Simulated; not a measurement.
Reaction (formal exchange of groups at the Si–C bond): `F[SiH](Cl)C(F)(F)F` + `BCCBr` → `BC[SiH](F)Cl` + `FC(F)(F)CBr`

Computed with an electronic-structure code on PBE0-D4/def2-TZVP structures; ΔE is electronic, products minus reactants. CCSD(T)/CBS adds triple-zeta CCSD(T) − MP2 to the extrapolated MP2 energy (def2 sets, frozen cores). DFT in def2-TZVPP. B3LYP here is the variant with VWN-RPA as its local correlation; programs differ in this. For Br outer-core shells are correlated without core-valence functions, which leaves a few kJ/mol of doubt a bond. Scalar relativity is left out up to krypton. Each species was taken in one conformer, which may not be the lowest.

| level | ΔE (kJ/mol) | difference from CCSD(T)/CBS |
| --- | --- | --- |
| r2SCAN-D4 | -75.5 | -1.2 |
| B2PLYP | -71.0 | 3.3 |
| PBE0 | -74.5 | -0.2 |
| B3LYP | -66.8 | 7.5 |
| HF/def2-TZVPP | -76.3 | -2.0 |
| MP2/def2-TZVPP | -78.3 | -4.0 |
| CCSD/def2-TZVPP | -76.5 | -2.2 |
| SCS-MP2/def2-QZVPP | -73.5 | 0.8 |
| HF/CBS(def2) | -76.0 | -1.7 |
| MP2/CBS(def2) | -76.4 | -2.1 |
| CCSD(T)/CBS | -74.3 | 0 |

Largest T1 diagnostic among the species: 0.012.

From PBE to PBE0 (25 % exact exchange), in def2-TZVPP and without D4, ΔE moves by −7.6 kJ/mol.

CCSD(T)/CBS has its own doubt, a few kJ/mol and more with outer-core shells, so smaller differences from it don't rank the levels.

Wall times of runs on species here (8 to 10 atoms): PBE0-D4/def2-TZVPP single point (4 runs), 2.8 to 4.2 s each; MP2/def2-QZVPP single point (4 runs), 21 to 30 s each; PBE0-D4/def2-TZVP relaxation (4 runs), 26 to 58 s each; CCSD(T)/def2-TZVPP single point (4 runs), 2.1 to 5.8 min each. They ran on 4 threads of various Arm Neoverse and Intel Xeon processors (where recorded). Some hosts were shared with other jobs. The program was a development build.
